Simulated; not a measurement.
Values are calculated unless marked as measured or tabulated.
No2+, configuration [Rn] 5f14. Code: a radial shooting solver on a logarithmic mesh with Libxc functionals. Model: scalar-relativistic Kohn-Sham, PBEsol, spin-unpolarised, spherical densities, point nucleus; hard spherical wall at 3.5 bohr.

Normalised radial functions P(r) = r R(r), r in bohr:

```
   r/bohr * 5s, o 5p, + 5d (the largest magnitude, 1.63, reaches the edge; | marks zero, & curves that meet)
0.0009925                             &   *
 0.001313                             &   *
 0.001738                             &    *
 0.002318                             +o   *
 0.003066                             +o    *
 0.004057                             +o    *
 0.005368                             + o  *
 0.007103                             +  o*
 0.009474                             +  *o
  0.01253                             *+   o
  0.01659                          *  |+     o
  0.02194                      *      | +     o
  0.02904                     *       |  +    o
  0.03873                      *      |    &
  0.05124                            *o       +
   0.0678                       o     |      * +
   0.0897                   o         |        +  *
   0.1196                     o       |   +  *
   0.1583                      * +    |  o
   0.2095             *   +           |             o
   0.2771                  + *        |           o
   0.3667                         o   |+          *
   0.4891       o                     |               +          *
   0.6471    o                        |                      &
   0.8562              o              |          *      +
    1.133                       o     |  *      +
    1.499                            o*  +
    1.999                             &+
    2.645                             &
      3.5                             &
```

5s: eigenvalue -486.16 eV, 4 radial nodes at r = 0.0125, 0.0533, 0.139, 0.313 bohr, <r> = 0.545 bohr, 90 % of the charge inside 0.767 bohr. 5p: eigenvalue -314.57 eV, 3 radial nodes at r = 0.0519, 0.148, 0.346 bohr, <r> = 0.621 bohr, 90 % of the charge inside 0.882 bohr. 5d: eigenvalue -158.86 eV, 2 radial nodes at r = 0.136, 0.362 bohr, <r> = 0.717 bohr, 90 % of the charge inside 1.04 bohr.

Timing: the run behind this took 0.22 s of wall time on one thread (processor not recorded).
